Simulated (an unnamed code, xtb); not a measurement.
# CH5AlOSi: 8 structures ranked

8 gas-phase structures of CH5AlOSi, found in a search over its isomers (lower ones may exist). Each was relaxed with GFN2-xTB:

A. `C[Si](=O)[AlH2]`, a singlet
B. `[CH3][Al]1[O][SiH2]1`, a singlet
C. `[CH3][AlH][SiH]=O`, a singlet
D. `C=[SiH][O][AlH2]`, a singlet
E. `[OH][AlH][CH]=[SiH2]`, a singlet
F. a singlet given by its coordinates
G. a singlet given by its coordinates
H. `O=[SiH][CH2][AlH2]`, a singlet

G (Å):

```xyz
9

C    -0.4422   -1.7114   -0.7990
Al   -0.4128   -0.3785   -2.3198
O     0.7771    0.5337   -1.4683
Si    0.8779   -0.4509   -0.1332
H    -0.0606   -2.7223   -0.9516
H    -1.3297   -1.8112   -0.1723
H    -0.9626    0.0315   -3.6783
H     2.2441   -0.9556   -0.0436
H     0.4768    0.3281    1.0345
```

Close contacts (Å): C1–Al2 2.02, C1–Si4 1.94, Al2–O3 1.72, Al2–Si4 2.54, O3–Si4 1.66, C1–H5 1.09, C1–H6 1.09, Al2–H7 1.52, Si4–H8 1.46, Si4–H9 1.46.

F (Å):

| atom | x (Å) | y (Å) | z (Å) |
| --- | --- | --- | --- |
| C | -0.8615 | 1.1073 | 0.7727 |
| Al | -0.1291 | 0.1004 | -0.8664 |
| O | 1.4626 | -0.2354 | -1.1243 |
| Si | -0.6191 | -0.6494 | 1.4183 |
| H | 0.2364 | -0.5021 | 2.6426 |
| H | -1.0102 | 0.0446 | -2.1236 |
| H | 2.3684 | -0.4096 | -1.3367 |
| H | -1.8949 | 1.2895 | 0.4645 |
| H | -0.5133 | 1.9610 | 1.3508 |

Close contacts (Å): C1–Al2 2.06, C1–Si4 1.89, Al2–O3 1.65, Al2–Si4 2.45, C1–H8 1.09, C1–H9 1.09, Al2–H6 1.54, O3–H7 0.95, Si4–H5 1.50.

Question: Which do you expect lowest at r2SCAN-D4/def2-SVP, and how would the others follow?

Answer: Calculated order at r2SCAN-D4/def2-SVP: G (0.0), B (22.4), D (32.8), E (45.9), H (52.9), F (55.6), A (61.6), C (62.1) kcal/mol. Less than 1 kcal/mol parts A and C, so the order within that pair means little.

Energies above the lowest of each column, in kcal/mol; the last columns are at B3LYP-D3(BJ)/6-311G** geometries and were run for some of them only (a dash: not run or not comparable):

```json
{"structure": "G", "GFN2-xTB": "3.2", "HF/STO-3G": "0.0", "r2SCAN-D4/def2-SVP": "0.0", "B3LYP-D3(BJ)/6-311G**": "0.0", "CCSD(T)/def2-SVP + ΔMP2/def2-TZVPP": "0.0"}
{"structure": "B", "GFN2-xTB": "32.4", "HF/STO-3G": "55.1", "r2SCAN-D4/def2-SVP": "22.4", "B3LYP-D3(BJ)/6-311G**": "24.8", "CCSD(T)/def2-SVP + ΔMP2/def2-TZVPP": "26.2"}
{"structure": "D", "GFN2-xTB": "0.0", "HF/STO-3G": "71.1", "r2SCAN-D4/def2-SVP": "32.8", "B3LYP-D3(BJ)/6-311G**": "25.9", "CCSD(T)/def2-SVP + ΔMP2/def2-TZVPP": "29.4"}
{"structure": "E", "GFN2-xTB": "33.3", "HF/STO-3G": "95.2", "r2SCAN-D4/def2-SVP": "45.9", "B3LYP-D3(BJ)/6-311G**": "–", "CCSD(T)/def2-SVP + ΔMP2/def2-TZVPP": "–"}
{"structure": "H", "GFN2-xTB": "14.5", "HF/STO-3G": "79.3", "r2SCAN-D4/def2-SVP": "52.9", "B3LYP-D3(BJ)/6-311G**": "–", "CCSD(T)/def2-SVP + ΔMP2/def2-TZVPP": "–"}
{"structure": "F", "GFN2-xTB": "28.6", "HF/STO-3G": "88.3", "r2SCAN-D4/def2-SVP": "55.6", "B3LYP-D3(BJ)/6-311G**": "–", "CCSD(T)/def2-SVP + ΔMP2/def2-TZVPP": "–"}
{"structure": "A", "GFN2-xTB": "19.1", "HF/STO-3G": "84.2", "r2SCAN-D4/def2-SVP": "61.6", "B3LYP-D3(BJ)/6-311G**": "–", "CCSD(T)/def2-SVP + ΔMP2/def2-TZVPP": "–"}
{"structure": "C", "GFN2-xTB": "22.0", "HF/STO-3G": "83.3", "r2SCAN-D4/def2-SVP": "62.1", "B3LYP-D3(BJ)/6-311G**": "–", "CCSD(T)/def2-SVP + ΔMP2/def2-TZVPP": "–"}
```

CCSD(T)/def2-SVP + ΔMP2/def2-TZVPP puts G lowest of those it was run on; GFN2-xTB picks D. Some further structures that were screened fall inside this span and aren't listed. Flexible structures stand in one conformer each, not always the lowest. B keeps a small imaginary mode. Frequencies (B3LYP-D3(BJ)/6-311G**) were run for B, D, G alone. ΔMP2 is the change of the MP2 energy from the smaller to the larger basis.

Over these structures GFN2-xTB departs from r2SCAN-D4/def2-SVP by 17.0 kcal/mol on average once a common shift is removed. The r2SCAN-D4/def2-SVP energy: about 1.6 s on a shared host (unnamed code, xtb 6.7.1 (Pople sets with spherical d functions)).

Hardware for the timed runs behind this: 2 threads of Arm Neoverse V1. The machines were shared with other jobs. The unnamed code was a development build.
